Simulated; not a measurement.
Reactions of CH5AlS (`[CH3][AlH][SH]`).

Computed with an electronic-structure code on PBE0-D4/def2-TZVP structures; ΔE is electronic, products minus reactants. CCSD(T)/CBS adds triple-zeta CCSD(T) − MP2 to the extrapolated MP2 energy (def2 sets, frozen cores). This one scheme is used for every species. DFT in def2-TZVPP. No spin–orbit coupling; open shells (•) take unrestricted orbitals. Elements past krypton have def2 core potentials. For Ge, Sn, Te outer-core shells are correlated without core-valence functions, which leaves a few kJ/mol of doubt a bond. Scalar relativity is left out up to krypton. Each species was taken in one conformer, which may not be the lowest. Close contacts that the SMILES don't draw, and that count in the energies: S···Al 2.56 Å in `[CH3][AlH][O]CS`.

```
                                                                    reaction  CCSD(T)/CBS(def2) (kJ/mol)
                `[CH3][AlH][SH]` + `F[C](F)F`• → `[CH3][Al][SH]`• + `FC(F)F`                        -108
                      `[CH3][AlH][SH]` + `[SnH4]` → `[CH3][AlH][SnH3]` + H₂S                          76
                                             `[CH3][AlH][SH]` → `C[S][AlH2]`                          66
                          `[CH3][AlH][SH]` + `OCS` → `[CH3][AlH][O]CS` + H₂S                           ?
                          `[CH3][AlH][SH]` + CH₃NH₂ → `C[NH][AlH][SH]` + CH₄                         -95
      `[CH3][AlH][SH]` + `CN[CH2][GeH3]` → `C[NH][AlH][SH]` + `C[CH2][GeH3]`                        -115
`[CH3][AlH][SH]` + `C[SiH](S)[SiH2]Cl` → `[CH3][AlH][SiH](C)S` + `S[SiH2]Cl`                           ?
                      `[CH3][AlH][SH]` + `[SiH3]`• → `[CH3][Al][SH]`• + SiH₄                           ?
                           `[CH3][AlH][SH]` + H₂Te → `[CH3][AlH][TeH]` + H₂S                          -6
                 `[CH3][AlH][SH]` + `FCC1CC1` → `[CH3][AlH][CH]1CC1` + `FCS`                         147
```

(1) Fill in the missing values. (An estimate is asked.)

Largest T1 diagnostic: 0.015, for `[SiH3]`•.

Results:

(1) The program gave: `[CH3][AlH][SH]` + `OCS` → `[CH3][AlH][O]CS` + H₂S: -42.5 kJ/mol; `[CH3][AlH][SH]` + `C[SiH](S)[SiH2]Cl` → `[CH3][AlH][SiH](C)S` + `S[SiH2]Cl`: +69.4 kJ/mol; `[CH3][AlH][SH]` + `[SiH3]`• → `[CH3][Al][SH]`• + SiH₄: -36.4 kJ/mol.

Wall times of runs on species here (3 to 14 atoms): PBE0-D4/def2-TZVPP single point (25 runs), 0.25 to 7.5 s each on 2 to 4 threads; PBE0-D4/def2-TZVP relaxation (25 runs), 0.6 s to 3.6 min each on 2 to 4 threads; CCSD(T)/def2-TZVPP single point (25 runs), 0.3 s to 13 min each on 2 to 4 threads, plus one NVIDIA H100 GPU for one of the runs; PBE0-D4/def2-TZVP vibrational analysis (21 runs), 1.5 s to 5.3 min each on 2 to 4 threads. They ran on various AMD EPYC, Arm Neoverse and Intel Xeon processors (where recorded). Some hosts and some GPUs were shared with other jobs. The program was a development build.
